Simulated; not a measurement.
Reactions of C$_{2}$H$_{7}$O$_{2}$Y (`C[O][Y]([CH3])[OH]`).

Program: an electronic-structure code. Geometries: PBE0-D4/def2-TZVP. ΔE: electronic, gas phase. CCSD(T)/CBS adds triple-zeta CCSD(T) − MP2 to the extrapolated MP2 energy (def2 sets, frozen cores). This one scheme is used for every species. Triplets are unrestricted, without spin–orbit coupling. Elements past krypton have def2 core potentials. For Mg, Se, Y outer-core shells are correlated without core-valence functions, which leaves a few kJ/mol of doubt a bond. Scalar relativity is left out up to krypton. One conformer a species, not always the lowest.

(1) Order these by ΔE at CCSD(T)/CBS, lowest first. (Best estimate.)
A. `C[O][Y]([CH3])[OH]` + `C[O][Mg][O][SiH3]` → `C[O][Y]([CH3])[O]C` + `[OH][Mg][O][SiH3]`
B. `C[O][Y]([CH3])[OH]` + `OC[SeH]` → `[CH3][Y]([OH])[OH]` + `COC[SeH]`
C. `C[O][Y]([CH3])[OH]` + H–F → `[CH3][Y]([OH])[F]` + CH₃OH
D. `C[O][Y]([CH3])[OH]` + H₂O → `[CH3][Y]([OH])[OH]` + CH₃OH
E. `C[O][Y]([CH3])[OH]` → `[CH2]` (triplet) + `[CH3][Y]([OH])[OH]`
F. `C[O][Y]([CH3])[OH]` + HCl → `C[O][Y]([CH3])[Cl]` + H₂O
G. `C[O][Y]([CH3])[OH]` + H₂O → `C[O][Y]([OH])[OH]` + CH₄
H. `C[O][Y]([CH3])[OH]` + CH₄ → `[CH3][Y]([CH3])[OH]` + CH₃OH

Largest T1 diagnostic: 0.014, for `C[O][Y]([OH])[OH]`.

Answers

(1) G (-2.06 eV), F (-0.69 eV), C (-0.51 eV), B (-0.18 eV), A (-0.03 eV), D (+0.05 eV), H (+2.19 eV), E (+3.94 eV).

Wall times of runs on species here (2 to 15 atoms): PBE0-D4/def2-TZVP relaxation (17 runs), 0.65 to 88 s each on 2 to 4 threads, plus one NVIDIA H100 GPU for one of the runs; PBE0-D4/def2-TZVP vibrational analysis (15 runs), 0.8 s to 2.4 min each on 2 to 4 threads. They ran on various AMD EPYC, Arm Neoverse and Intel Xeon processors (where recorded). Some hosts and some GPUs were shared with other jobs. The program was a development build.
